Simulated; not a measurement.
Diborane 1,2-di Et (C4H14B2), 20 atoms. Hardware: 4 threads of Intel Xeon on a shared host.

Correlated methods freeze 6 core orbitals.

**Question.** How many basis functions does each of these runs have, and roughly what does it cost? r2SCAN-D4/def2-TZVP, charge 0 singlet, energy, from earlier orbitals; revPBE-D4/def2-TZVP, charge 0 singlet, energy, from earlier orbitals; BHLYP-D4/def2-TZVP, charge 0 singlet, energy, from earlier orbitals; PBE-QIDH/def2-TZVP, charge 0 singlet, energy, from earlier orbitals; PBE0-D4/def2-TZVP, charge 0 singlet, energy, from earlier orbitals; HF/STO-3G, charge 0 singlet, energy; PBE-D4/def2-SVP, charge 0 singlet, energy, from earlier orbitals; MP2/def2-TZVP, charge 0 singlet, energy, from earlier orbitals; PBE0-D4/def2-SVP, charge 0 singlet, energy, from earlier orbitals; B3LYP-D4/def2-SVP, charge 0 singlet, relaxation, 5 steps; CCSD(T)/def2-SVP, charge 0 singlet, energy, from earlier orbitals; PBE-D4/def2-TZVP, charge 0 singlet, energy and forces, from earlier orbitals.

**Answer.** Other jobs shared the machine, so times can vary by a factor of up to 3. A dash marks memory too small to be measured apart from the calling script's.

| run | functions | fitting or Cholesky vectors | wall time | peak host memory (GiB) |
| --- | --- | --- | --- | --- |
| HF/STO-3G, charge 0 singlet, energy | 44 | 614 | 0.25 s | – |
| PBE-D4/def2-SVP, charge 0 singlet, energy, from earlier orbitals | 154 | 1752 | 1.5 s | – |
| PBE0-D4/def2-SVP, charge 0 singlet, energy, from earlier orbitals | 154 | 1752 | 1.9 s | – |
| revPBE-D4/def2-TZVP, charge 0 singlet, energy, from earlier orbitals | 270 | 1674 | 2.9 s | – |
| PBE-D4/def2-TZVP, charge 0 singlet, energy and forces, from earlier orbitals | 270 | 1674 | 3.6 s | – |
| BHLYP-D4/def2-TZVP, charge 0 singlet, energy, from earlier orbitals | 270 | 1918 | 4 s | 0.78 |
| r2SCAN-D4/def2-TZVP, charge 0 singlet, energy, from earlier orbitals | 270 | 1674 | 4.2 s | – |
| MP2/def2-TZVP, charge 0 singlet, energy, from earlier orbitals | 270 | 1870 | 4.6 s | 0.77 |
| PBE0-D4/def2-TZVP, charge 0 singlet, energy, from earlier orbitals | 270 | 1674 | 4.7 s | 0.73 |
| PBE-QIDH/def2-TZVP, charge 0 singlet, energy, from earlier orbitals | 270 | 1870 | 7.5 s | 0.83 |
| B3LYP-D4/def2-SVP, charge 0 singlet, relaxation, 5 steps | 154 | 1757 | 16 s | – |
| CCSD(T)/def2-SVP, charge 0 singlet, energy, from earlier orbitals | 154 | 1602 | 26 s | 1.6 |
